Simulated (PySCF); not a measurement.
# Identify the compound

Molecular formula: C₅H₁₁NO₂Si. Simulated spectra:

$^{1}$H NMR (400 MHz, computed): δ 6.56 (m, 1H), 5.03 (d, 1H), 4.85 (m, 1H), 4.52 (m, 1H), 4.14 (m, 1H), 3.79 (m, 1H), 3.79 (m, 1H), 3.17 (br s, 1H), 2.65 (m, 1H), 2.27 (m, 1H), 0.46 (br s, 1H).

$^{13}$C{$^{1}$H} NMR (computed): δ 154.9, 98.3, 51.7, 49.8, 20.6.

Isolated molecule, non-relativistic, single conformer. Geometry: GFN2-xTB; GIAO PBE0/pcSseg-1 shieldings; PySCF.

Scale: $^{1}$H, $^{13}$C vs TMS (reference shieldings calculated alike).

Which of these isomers gave the spectra?
A. C=C[C@@H]1CCO[Si@H](N)O1
B. C=CO[Si@@H](O)[C@@H]1CCN1
C. C=N[SiH2]C(=O)OC(C)C
D. C/C(=N/[SiH3])[C@@H](C)OC=O
E. O=C(O)[C@H]1C[C@H](N[SiH3])C1

Answers

B. 

1. The formula gives 2 degrees of unsaturation (1 ring in the answer).
2. 5 carbon signals for 5 carbons: no two carbons are equivalent.
3. Carbon types of the structure: 2 × CH, 3 × CH2, leaving 3 H on heteroatoms.
4. δC 154.9: alkene carbon bearing oxygen; an sp2 carbon further deshielded by the attached heteroatom.
5. δC 98.3: β carbon of an enol-ether or enamine type C=C; the O or N lone pair pushes π density onto this β carbon and shields it.
6. δH 6.56: hydrogen on an alkene carbon bearing oxygen; olefinic region.
7. δH 4.85, 4.52: hydrogen on a β carbon of an enol-ether or enamine type C=C; lone-pair donation from O or N shields it, upfield of ordinary alkene protons.
8. δH 0.46: hydrogen on an amine nitrogen; labile proton, position sensitive to the medium.

The others: C/C(=N/[SiH3])[C@@H](C)OC=O would give 5 signals for carbon-bound and other non-exchanging H, not 9; O=C(O)[C@H]1C[C@H](N[SiH3])C1 would give 4 carbon signals, not 5; C=N[SiH2]C(=O)OC(C)C would give 4 carbon signals, not 5; C=C[C@@H]1CCO[Si@H](N)O1 has carbons computed at 152.3, 119.8, 80.3, 66.7, 43.1.

OH and NH positions are those of a molecule without intermolecular hydrogen bonds; in solution they move with solvent, concentration and temperature, and exchange usually removes their couplings. Shifts are as computed. Against solution values, carbons near 30 ppm lie about +3 ppm off and those near 130 ppm about +5 ppm. Of 1211 compounds with measured shifts, 218 miss one by over three times the rms of a fit or turn the order of signals round; such compounds aren't used in these exercises. Multiplicities follow the n + 1 count of equivalent neighbours, as no J values were calculated; m marks all less simple cases, F and P coupling included.

Time and hardware: 5 timed runs behind this (PBE0/pcSseg-1 NMR shielding; inputs of 20 atoms) needed 37 to 76 s of wall time each (median 75 s), on one thread of various Arm Neoverse and Intel Xeon processors. The hosts were shared, so the times are rough.
